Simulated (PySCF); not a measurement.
The second ionisation energy along group 16

Calculated with PySCF 2.14 from differences of total energies of unrestricted determinants, without spin-orbit coupling. Values in eV. The last column holds reference values (NIST; (s) semi-empirical, (t) theoretical, else measured). Unmarked ones compare directly (S terms, centres of terms, or small fine structure); those marked * lie between the lowest fine-structure levels and include a spin-orbit shift.

```
                                                          element                                   configurations     UHF  MP2 (valence)  MP2 (valence and next inner shell)  CCSD (valence)  CCSD(T) (valence)  CCSD (valence and next inner shell)         reference
                                O (def2-TZVPPD, non-relativistic)                      [He] 2s2 2p3 → [He] 2s2 2p2  34.584         35.202                              35.216          35.025             35.033                               35.043          35.121 *
                                S (def2-TZVPPD, non-relativistic)                      [Ne] 3s2 3p3 → [Ne] 3s2 3p2  22.716         23.333                              23.348          23.264             23.303                               23.269          23.338 *
                               Se (def2-TZVPPD, non-relativistic)            [Ar] 3d10 4s2 4p3 → [Ar] 3d10 4s2 4p2  20.836         21.340                              21.410          21.300             21.329                               21.335   21.196 ± 0.01 *
Te (def2-TZVPPD with the def2 core potential (28 electrons), ECP)            [Kr] 4d10 5s2 5p3 → [Kr] 4d10 5s2 5p2  18.359         18.778                              18.963          18.762             18.787                               18.850      18.6 ± 0.4 *
Po (def2-TZVPPD with the def2 core potential (60 electrons), ECP)  [Xe] 4f14 5d10 6s2 6p3 → [Xe] 4f14 5d10 6s2 6p2  17.475         17.827                              18.030          17.835             17.854                               17.916  19.3 ± 1.7 (s) *
```

For Po a determinant mixes LS terms or the coupling is close to jj, so these rows are model values.

"Valence" correlates the outer s and p shells and, in groups 3 to 12 and the f block, the outer d or f shell, open or full, or the next shell where the ion has no valence electron left; the wider scheme adds the next inner shell.
